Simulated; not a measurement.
Reactions of `C[SiH2][Al]([CH3])[OH]`.

Calculated with an electronic-structure code (gas phase, PBE0-D4/def2-TZVP geometries, no zero-point term in ΔE). CBS: MP2 limit from def2 TZ/QZ plus the TZ coupled-cluster correction, frozen cores. This one scheme is used for every species. Triplets are unrestricted, without spin–orbit coupling. For Ge, Se outer-core shells are correlated without core-valence functions, which leaves a few kJ/mol of doubt a bond. Scalar relativity is left out up to krypton. Each species was taken in one conformer, which may not be the lowest.

Task: Order these by ΔE at CCSD(T)/CBS, lowest first. (Best estimate.)
A. `C[SiH2][Al]([CH3])[OH]` + `CNCO` → `CNC(C)O` + `[CH3][Al]([OH])[SiH3]`
B. `C[SiH2][Al]([CH3])[OH]` + H₂O → `[CH3][Al]([OH])[SiH2]O` + CH₄
C. `C[SiH2][Al]([CH3])[OH]` + `[OH][GeH3]` → `C[SiH2][O][GeH3]` + `[CH3][AlH][OH]`
D. `C[SiH2][Al]([CH3])[OH]` → `CO[CH2][AlH][SiH3]`
E. `C[SiH2][Al]([CH3])[OH]` + `C#CN` → `C#CNC` + `[CH3][Al]([OH])[SiH3]`
F. `C[SiH2][Al]([CH3])[OH]` + `C[SeH]` → `CC[SeH]` + `C[SiH2][AlH][OH]`
G. `C[SiH2][Al]([CH3])[OH]` → `[CH2]` (triplet) + `C[SiH2][AlH][OH]`
H. `C[SiH2][Al]([CH3])[OH]` + NH₃ → `[CH3][Al]([NH2])[OH]` + `C[SiH3]`

Result: C (-111.2 kJ/mol), H (-93.5 kJ/mol), B (-79.7 kJ/mol), A (+15.9 kJ/mol), F (+41.4 kJ/mol), E (+62.4 kJ/mol), D (+343.9 kJ/mol), G (+480.7 kJ/mol).

Largest T1 diagnostic: 0.013, for `[CH3][Al]([OH])[SiH3]`.

Wall times of runs on species here (3 to 14 atoms): PBE0-D4/def2-TZVP relaxation (20 runs), 0.8 s to 1.7 min each; PBE0-D4/def2-TZVP vibrational analysis (17 runs), 0.8 s to 4.7 min each. They ran on 2 to 4 threads of various AMD EPYC, Arm Neoverse and Intel Xeon processors (where recorded). Some hosts were shared, so the times are rough. The program was a development build.
